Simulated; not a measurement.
# CH2NOSn (SMILES O=C=[N][SnH2]): methods side by side

CH2NOSn: 6 atoms, total charge 0, spin state doublet. As SMILES, `O=C=[N][SnH2]`. Geometry: optimised at PBE0/def2-SVP.

```xyz
6

O     1.6970   -2.1138    1.2060
C     1.0782   -1.2369    0.7351
N     0.4807   -0.3060    0.2632
Sn   -1.1165    0.5600   -0.6665
H    -0.4221    1.3049   -2.0634
H    -1.6752    1.7278    0.4794
```

Quantity: the dissociation energy of the C2–O1 bond into doublet CH2NSn and triplet O (shapes relaxed at PBE0/def2-SVP, no zero-point term), in eV. The values are calculated.

```
                              level                    kind  program  value (eV)  less CCSD(T)/def2-SVP  CPU time (all runs)
   USVWN5/def2-SVP (core potential)                     LDA  unnamed        8.05                  +2.54                2.8 s
     UPBE/def2-SVP (core potential)                     GGA  unnamed        6.82                  +1.31                5.4 s
 U-r2SCAN/def2-SVP (core potential)                meta-GGA  unnamed        6.43                  +0.92                 13 s
   UB3LYP/def2-SVP (core potential)           global hybrid  unnamed        6.17                  +0.66                6.9 s
U-wB97M-V/def2-SVP (core potential)  range-separated hybrid  unnamed        6.11                  +0.60                 30 s
  UB2PLYP/def2-SVP (core potential)           double hybrid  unnamed        6.03                  +0.52                8.3 s
  RPA@PBE/def2-SVP (core potential)                     RPA  unnamed        5.12                  -0.39                 12 s
 UCCSD(T)/def2-SVP (core potential)   coupled cluster or CI  unnamed        5.51                   0.00                 37 s
```

UCCSD(T)/def2-SVP (core potential) is the highest level here, not the true value. Spin-orbit coupling, which can split open shells on such heavy atoms by tenths of an eV, is left out. The values span 5.12 to 8.05 eV. Measured bond enthalpies also hold zero-point and thermal terms, a few tenths of an eV less. In the correlated wave-function rows the outer d shell of Sn is correlated, in sets not made for it. Times are those of the runs behind each value, whatever else they computed, on shared processors of several kinds: orders of magnitude only.

Timing: 24 timed runs behind this took 0.14 to 27 s of wall time each (median 2.8 s), on one thread of Arm Neoverse V1. Launch command of the longest: `dft run run.yaml --threads 1 --pin off --max-ram 3480MiB --events-out events.jsonl --progress --plain --runs-dir runs`. The hosts were shared, and the program was a development build.
